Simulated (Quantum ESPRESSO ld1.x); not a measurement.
Results of a calculation; reference values are marked as such.
All-electron atom: a nucleus of charge 90.75 with 88 electrons in [Rn] 5f1 6d1. Code: ld1.x of Quantum ESPRESSO 7.5. Model: non-relativistic Kohn-Sham, PBEsol, spin-unpolarised, spherical densities, point nucleus; relativity is left out, which matters for an element this heavy.

Unscreened Slater integrals over Kohn-Sham orbitals (cm^-1).

integral,value
"F0(6d,6d)",79338
"F2(6d,6d)",43053
"F4(6d,6d)",29142
"F0(6d,5f)",95760
"F2(6d,5f)",34135
"F4(6d,5f)",18694
"G1(6d,5f)",18804
"G3(6d,5f)",14806
"G5(6d,5f)",11374
"F0(6d,6p)",88928
"F2(6d,6p)",45286
"G1(6d,6p)",52581
"G3(6d,6p)",33234
"F0(6d,6s)",91590
"G2(6d,6s)",35327
"F0(6d,5d)",100430
"F2(6d,5d)",24091
"F4(6d,5d)",10620
"G0(6d,5d)",4431.7
"G2(6d,5d)",5842.6
"G4(6d,5d)",5030.9
"F0(5f,5f)",151230
"F2(5f,5f)",75815
"F4(5f,5f)",49526
"F6(5f,5f)",36342
"F0(5f,6p)",118930
"F2(5f,6p)",52410
"G2(5f,6p)",32883
"G4(5f,6p)",24733
"F0(5f,6s)",127920
"G3(5f,6s)",34642
"F0(5f,5d)",175970
"F2(5f,5d)",84086
"F4(5f,5d)",54213
"G1(5f,5d)",100010
"G3(5f,5d)",61834
"G5(5f,5d)",44113
"F0(6p,6p)",104940
"F2(6p,6p)",57828
"F0(6p,6s)",110090
"G1(6p,6s)",75861
"F0(6p,5d)",128160
"F2(6p,5d)",41511
"G1(6p,5d)",11096
"G3(6p,5d)",11031
"F0(6s,6s)",116370
"F0(6s,5d)",139750
"G2(6s,5d)",15942
"F0(5d,5d)",218230
"F2(5d,5d)",116060
"F4(5d,5d)",79137

Derived for the open shells (J is the average intra-shell exchange parameter used in DFT+U). 5f: F4/F2 = 0.653, F6/F2 = 0.479, J = (286 F2 + 195 F4 + 250 F6)/6435 = 6282 cm^-1. 6d: Racah B = F2/49 - 5 F4/441 = 548.2 cm^-1, C = 35 F4/441 = 2313 cm^-1, C/B = 4.22, F4/F2 = 0.677, J = (F2 + F4)/14 = 5157 cm^-1.

Run time: the calculation behind this took 0.62 s on one thread (processor not recorded).
